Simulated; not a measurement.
A set of 12 reactions (ligand exchange), with CCSD(T)/CBS values in kJ/mol:

```
                                                                         reaction      ΔE
                    `C=[CH][InH2]` + `C[NH][GeH3]` → `C[N]([GeH3])[InH2]` + `C=C`   -54.6
       `C[SiH2]C[SiH2]O` + `[CH3][AlH][OH]` → `[CH3][AlH][O][SiH2]C` + `C[SiH2]O`  -108.7
                  `CO[SiH2]S[SiH3]` + `O[SiH2]S` → `CO[SiH2]S[SiH2]O` + `[SiH3]S`    -5.8
                `[CH3][Al]([CH3])[F]` + `N=C=O` → `[CH3][Al]([CH3])[N]=C=O` + H–F    37.4
                                                    `FBF` + `CCO` → `CCOBF` + H–F     2.9
                        `[NH2][AlH][GaH2]` + CH₃OH → `C[O][GaH2]` + `[NH2][AlH2]`   -47.6
                       `C[SiH2][SiH2][SeH]` + CH₃SH → `CS[SiH2][SeH]` + `C[SiH3]`   -59.0
`OC([SiH3])[SiH2]Cl` + `N[SiH2][SiH2]Cl` → `[SiH3]N[SiH2][SiH2]Cl` + `OC[SiH2]Cl`   -60.7
                            `C=N[C](=C)[GeH3]` + `NBS` → `NB[S][GeH3]` + `C=CN=C`   -60.9
                                    `FC(F)[O][ZnH]` + H–F → `[F][ZnH]` + `OC(F)F`    -9.6
     `[AlH2][O][AlH2]` + `C[Si](O)(F)Cl` → `C[Si](F)(Cl)[O][AlH2]` + `[OH][AlH2]`    -3.7
`F[SiH](F)[NH][GeH3]` + `N[SiH2][SiH3]` → `[SiH3][SiH2][NH][GeH3]` + `N[SiH](F)F`    -0.2
```

Isolated molecules relaxed with PBE0-D4/def2-TZVP; ΔE leaves out vibrations. CBS: MP2 limit from def2 TZ/QZ plus the TZ coupled-cluster correction, frozen cores. This one scheme is used for every species. DFT in def2-TZVPP. B3LYP here is the variant with VWN-RPA as its local correlation; programs differ in this. def2 core potentials past Kr. For Ga, Ge, In, Se outer-core shells are correlated without core-valence functions, which leaves a few kJ/mol of doubt a bond. Scalar relativity is left out up to krypton. One conformer a species, not always the lowest.

Problem. Give the mean, mean absolute and largest difference (level minus CCSD(T)/CBS, kJ/mol) for: PBE-D4, PBE0-D4, B3LYP-D4, ωB97X-V, ωB97M-V, PBE, r2SCAN, PBE0, B3LYP, HF/def2-TZVPP, CCSD(T)/def2-TZVPP, HF/def2-QZVPP, MP2/def2-QZVPP, SCS-MP2/def2-QZVPP. (Estimate.)

Solution. Computed: 
```csv
level,mean,mean absolute,largest
PBE-D4,4.2,5.9,13.1
PBE0-D4,3.1,4.8,12.9
B3LYP-D4,0.0,3.1,7.5
ωB97X-V,1.2,3.7,11.3
ωB97M-V,1.0,3.4,12.1
PBE,5.1,7.5,12.4
r2SCAN,1.3,4.1,8.3
PBE0,4.0,6.3,16.3
B3LYP,1.4,6.2,13.5
HF/def2-TZVPP,-2.3,10.1,-28.3
CCSD(T)/def2-TZVPP,0.8,1.7,4.5
HF/def2-QZVPP,-2.8,10.5,-30.0
MP2/def2-QZVPP,-2.1,2.6,-10.6
SCS-MP2/def2-QZVPP,-2.1,3.2,-11.1
```

The largest T1 diagnostic in the set is 0.018, for `N=C=O` (customary mark 0.02).

CCSD(T)/CBS is a level of theory with its own doubt, and the functionals carry their triple-zeta basis error, so these figures describe this set and don't rank the functionals.

Wall-clock times of runs on species here (2 to 15 atoms): PBE-D4/def2-TZVPP single point (46 runs), 0.2 to 6 s each on 2 to 4 threads, plus one NVIDIA H100 GPU for 3 of the runs; wB97X-V/def2-TZVPP single point (46 runs), 0.4 to 16 s each on 2 to 4 threads, plus one NVIDIA H100 GPU for 3 of the runs; PBE0-D4/def2-TZVP relaxation (46 runs), 0.76 s to 4.5 min each on 2 to 4 threads, plus one NVIDIA H100 GPU for 3 of the runs; PBE0-D4/def2-TZVP vibrational analysis (37 runs), 1.2 s to 4 min each on 2 to 4 threads, plus one NVIDIA H100 GPU for one of the runs. They ran on various AMD EPYC, Arm Neoverse and Intel Xeon processors (where recorded). Some hosts and some GPUs were shared with other jobs. The program was a development build.
